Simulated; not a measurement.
The numbers below are computed, except where a source is named.
All-electron atom: At3+ in [Xe] 4f12 5d10 6s2 6p4 (not the ground configuration).

Code: a radial shooting solver on a logarithmic mesh with Libxc functionals. Model: scalar-relativistic Kohn-Sham, PBE, spin-unpolarised, spherical densities, finite nucleus; Fermi nuclear charge, rms radius 5.5391 fm.

Energy parts (eV):
| part | energy |
|---|---|
| total | -621567.58 |
| kinetic | 709719.47 |
| electron-nucleus | -1551592.39 |
| Hartree | 231387.23 |
| exchange-correlation | -11081.88 |

Orbitals (lengths in bohr, moments of r in powers of bohr):
orbital  occ.  eigenvalue (eV)       <r^4>
1s          2        -95936.25   2.955e-07
2s          2        -17462.29  0.00004200
2p          6        -14870.14  0.00003572
3s          2        -4327.801    0.001495
3p          6        -3591.952    0.001696
3d         10        -2873.945    0.001303
4s          2        -1077.503     0.03110
4p          6        -834.5986     0.04166
4d         10        -564.4126     0.05344
4f         12        -270.4450     0.06921
5s          2        -240.4362      0.6179
5p          6        -167.4086       1.015
5d         10         -84.9872       2.375
6s          2         -53.3297       16.34
6p          4         -36.4301       35.23

The highest occupied level is 6p at -36.430 eV. Summed over all electrons, <r^2> = 51.31 bohr^2, which gives a Langevin (diamagnetic) susceptibility term of -40.6 x 10^-6 cm^3/mol.

The calculation behind this needed 0.2 s on one thread (processor not recorded).
